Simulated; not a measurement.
Species: neutral arsenic. Configuration: [Ar] 3d10 4p5 (not the ground configuration).

All-electron calculation, scalar-relativistic Kohn-Sham, PBE, spin-polarised, spherical densities, point nucleus; open shells are filled with parallel spins first. Program: a radial shooting solver on a logarithmic mesh with Libxc functionals.

Energy parts (hartree):
| part | energy |
|---|---|
| total | -2260.11314 |
| kinetic | 2303.60851 |
| electron-nucleus | -5444.45928 |
| Hartree | 964.24392 |
| exchange-correlation | -83.50629 |

Orbitals (lengths in bohr, moments of r in powers of bohr; r(90%) holds 90 % of the orbital's charge):
| orbital | occ. | eigenvalue (hartree) | <r^4> | <r> | r(90%) | <r^2> |
|---|---|---|---|---|---|---|
| 1s up | 1 | -430.8074 | 0.00001999 | 0.04550 | 0.0813 | 0.002786 |
| 1s down | 1 | -430.8058 | 0.00001999 | 0.04550 | 0.0813 | 0.002786 |
| 2s up | 1 | -54.75547 | 0.004070 | 0.2028 | 0.314 | 0.04848 |
| 2s down | 1 | -54.75473 | 0.004070 | 0.2028 | 0.314 | 0.04848 |
| 2p up | 3 | -48.02652 | 0.002973 | 0.1772 | 0.289 | 0.03846 |
| 2p down | 3 | -48.02508 | 0.002973 | 0.1772 | 0.289 | 0.03846 |
| 3s up | 1 | -7.11523 | 0.2727 | 0.5982 | 0.893 | 0.4123 |
| 3s down | 1 | -7.11302 | 0.2724 | 0.5981 | 0.893 | 0.4122 |
| 3p up | 3 | -5.03381 | 0.3443 | 0.6169 | 0.946 | 0.4472 |
| 3p down | 3 | -5.03127 | 0.3433 | 0.6167 | 0.946 | 0.4468 |
| 3d up | 5 | -1.61245 | 0.7770 | 0.6760 | 1.13 | 0.5770 |
| 3d down | 5 | -1.60859 | 0.7631 | 0.6744 | 1.13 | 0.5735 |
| 4p up | 3 | -0.24893 | 83.65 | 2.408 | 3.71 | 6.809 |
| 4p down | 2 | -0.22121 | 92.78 | 2.447 | 3.81 | 7.079 |

The highest occupied level is 4p down at -6.019 eV. Summed over all electrons, <r^2> = 44.18 bohr^2, which gives a Langevin (diamagnetic) susceptibility term of -35 x 10^-6 cm^3/mol. The density falls to 0.001 e/bohr^3 at r = 4.49 bohr.

Timing: the calculation behind this took 0.17 s on one thread (processor not recorded).
